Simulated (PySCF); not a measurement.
These are PySCF 2.14.0 with TPSSh-D3(BJ)/def2-TZVP // PBE-D3(BJ)/def2-SVP values and carry that method's errors. Gas-phase values, no solvent. One relaxed conformer stands for a flexible species; it need not be the lowest. 

Reference species: [Hf(NH2)2(N(CH3)2)2] (neutral, multiplicity 1).

```
Quantity        Result
-------------  -------
HOMO–LUMO gap  5.23 eV
LUMO           0.00 eV
```

Changed species: [Hf(NH2)4] (0 of 4 NH2 replaced by N(CH3)2; the reference has 2 of 4 NH2 replaced by N(CH3)2).

Question: What does the change do to the HOMO–LUMO gap and LUMO?

Answer: the HOMO–LUMO gap rises by 0.56 eV, to 5.79 eV; the LUMO falls by 0.09 eV, to -0.09 eV.
